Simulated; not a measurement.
Np90+, 3 electrons, occupied as [He] 2s1 (the NIST ground configuration).

Calculated with a radial shooting solver on a logarithmic mesh with Libxc functionals: Dirac Kohn-Sham, PBE, spin-unpolarised, spherical densities, finite nucleus; Fermi nuclear charge, rms radius 5.7436 fm.

Energy parts (hartree):
total: -11127.9267
kinetic: 15122.3041
electron-nucleus: -26368.6713
Hartree: 202.3584
exchange-correlation: -83.9180

Orbitals (lengths in bohr, moments of r in powers of bohr; r(max) is where P^2 peaks):
orbital  occ.  eigenvalue (hartree)    r(max)
1s1/2       2             -4856.634  0.007954
2s1/2       1             -1234.633   0.04656
2p1/2       0             -1225.528   0.03274
2p3/2       0             -1059.785   0.04131
3s1/2       0             -524.7914    0.1227
3d3/2       0             -471.5877   0.09273
3d5/2       0             -459.4657   0.09676

The highest occupied level is 2s1/2 at -33596 eV. The electron density at the nucleus is 5.921e+06 e/bohr^3. For comparison, the ionisation energy in NIST's Atomic Spectra Database is 33722 eV (theoretical). In exact Kohn-Sham theory the highest level is minus the ionisation energy; the functional's error, spin-orbit coupling or QED terms that a run lacks, the filling of open shells and the uncertainty of a tabulated value can all part the two. The density falls to 0.001 e/bohr^3 at r = 0.21 bohr.

Beside tabulated values, note that spin-unpolarised runs miss the spin-polarisation part of the exchange energy of open shells.

Timing: the run behind this took 0.05 s (wall time) on one thread (processor not recorded).
